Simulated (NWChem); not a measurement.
```json
[
 {"": "A", "SMILES": "[NH2][Ga]([OH])[Br]", "formula": "GaNH3OBr", "geometry optimised at": "PBE0/def2-SVP"},
 {"": "B", "SMILES": "C[S][Mg][Br]", "formula": "CH3BrMgS", "geometry optimised at": "PBE0/def2-SVP"},
 {"": "C", "SMILES": "[NH2][In]([NH2])[OH]", "formula": "InN2H5O", "geometry optimised at": "PBE0/def2-SVP"},
 {"": "D", "SMILES": "[SH][Ba][Cl]", "formula": "BaHSCl", "geometry optimised at": "PBE0/def2-SVP"}
]
```

Problem. Rank by dipole moment, lowest first, as NWChem gives it at Hartree-Fock/def2-SVP; def2 core potentials past Kr. Flexible species stand in one conformer each, which need not be the lowest.

Solution. A (1.02 D), B (1.79 D), C (3.24 D), D (9.42 D)
